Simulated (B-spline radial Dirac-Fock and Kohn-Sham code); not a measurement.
Model: multi-electron Dirac-Fock with separately optimised hole states, Breit and Lamb-shift corrections added in first order. Program: a radial finite-basis atomic code. Electron correlation is not included.

Q: Identify the element and charge state from the binding energies below (tabulated ground configuration; the least bound level is included).

```
level  binding energy (eV)
    K             120003.2
   L2              25260.8
   L3              21450.4
   M1               9536.7
   M2               9195.5
   M3               8256.2
 M4,5               7640.7
```

A: U⁶⁵⁺: Z = 92 with 27 electrons, [Ar] 3d9. The hydrogen-like estimate √(E/Ry) = 93.9 for the K level lies 1.9 above Z (screening lowers it, relativity raises it); the outermost level, at 7640.7 eV, points to the charge.

Q: An atom or ion in its tabulated ground configuration has these computed binding energies (the last is its least bound level). Which is it?

```tsv
level	binding energy (eV)
K	95048.9
L1	18891.2
L2	18195.2
M2	5763.1
M3	5199.1
N2	2536.6
N4,5	2129.1
```

A: Po⁴²⁺: Z = 84 with 42 electrons, [Kr] 4d6. The hydrogen-like estimate √(E/Ry) = 83.6 for the K level lies 0.4 below Z (screening lowers it, relativity raises it); the outermost level, at 2129.1 eV, points to the charge.
